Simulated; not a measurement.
Reactions of CH$_{4}$FGaO$_{2}$ (`C[O][Ga]([OH])[F]`).

Calculated with an electronic-structure code (gas phase, PBE0-D4/def2-TZVP geometries, no zero-point term in ΔE). CCSD(T)/CBS is the MP2 limit (def2-TZVPP, def2-QZVPP) plus CCSD(T) − MP2 in def2-TZVPP, frozen cores. This one scheme is used for every species, atoms too. DFT in def2-TZVPP. No spin–orbit coupling; open shells (•) take unrestricted orbitals. Spin–orbit coupling would lower the free atoms: a little for F. def2 core potentials past Kr. Bonds to Ga, Ge, Te, Y, Zn are less sure, by a few kJ/mol each and by 10 to 20 or more in all where they break to atoms, as the def2 sets lack core-valence functions. Scalar relativity is left out up to krypton. Each species was taken in one conformer, which may not be the lowest.

```tsv
reaction	CCSD(T)/CBS(def2) (kJ/mol)
`C[O][Ga]([OH])[F]` + H–F → `C[O][Ga]([F])[F]` + H₂O	-17
`C[O][Ga]([OH])[F]` + NH₃ → `C[O][Ga]([NH2])[F]` + H₂O	9
`C[O][Ga]([OH])[F]` + H₂S → `C[O][Ga]([OH])[SH]` + H–F	-17
`C[O][Ga]([OH])[F]` + H₂ → `C[O][GaH][OH]` + H–F	50
`C[O][Ga]([OH])[F]` + `[CH3][Zn][TeH]` → `[CH3][Zn][Te]C` + `[OH][Ga]([OH])[F]`	-60
`C[O][Ga]([OH])[F]` → `[OH][GaH][F]` + `C=O`	?
`C[O][Ga]([OH])[F]` + `C[O][Y]([CH3])[OH]` → `C[O][Ga]([CH3])[F]` + `C[O][Y]([OH])[OH]`	-149
`C[O][Ga]([OH])[F]` → `O[CH2][Ga]([OH])[F]`	?
`C[O][Ga]([OH])[F]` + `[CH2]1[SiH2][GeH2]1` → `C[O][GaH][OH]` + `F[SiH]1[CH2][GeH2]1`	-49
`C[O][Ga]([OH])[F]` → F• + `C[O][Ga][OH]`•	?
```

(1) Fill in the missing values. (Best estimate.)

Largest T1 diagnostic: 0.017, for `C[O][Ga][OH]`•.

Answers

(1) The calculation gave: `C[O][Ga]([OH])[F]` → `[OH][GaH][F]` + `C=O`: +150.8 kJ/mol; `C[O][Ga]([OH])[F]` → `O[CH2][Ga]([OH])[F]`: +66.3 kJ/mol; `C[O][Ga]([OH])[F]` → F• + `C[O][Ga][OH]`•: +554.2 kJ/mol.

Wall-clock times of runs on species here (2 to 12 atoms): PBE0-D4/def2-TZVPP single point (22 runs), 0.05 to 7 s each on 2 to 4 threads; PBE0-D4/def2-TZVP vibrational analysis (17 runs), 0.15 s to 5.2 min each on 2 to 4 threads, plus one NVIDIA H100 GPU for 2 of the runs. They ran on various AMD EPYC, Arm Neoverse and Intel Xeon processors (where recorded). Some hosts and some GPUs were shared, and the program was a development build.
